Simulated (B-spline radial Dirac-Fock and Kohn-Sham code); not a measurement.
The computed values come from a B-spline atomic structure program: independent-particle rates on relativistic LDA orbitals of the hole state (multipoles up to L = 3, Coulomb Auger matrix elements, transition energies from Dirac-Fock).

Q: A single inner-shell vacancy in a neutral atom gives this computed emission spectrum. Which element, which hole, and which lines?

```csv
energy (eV),relative intensity
32627.7,3.3
37604.5,100.0
41541.8,1.0
43285.9,27.9
44266.5,0.3
44890.8,7.6
45288.5,1.4
```

A: Oganesson (Z = 118), hole in L2 (2p1/2). In order of rising energy the lines are Lη (L2-M1), Lβ1 (L2-M4), Lγ5 (L2-N1), Lγ1 (L2-N4), L2-O1, Lγ6 (L2-O4), L2-P4.
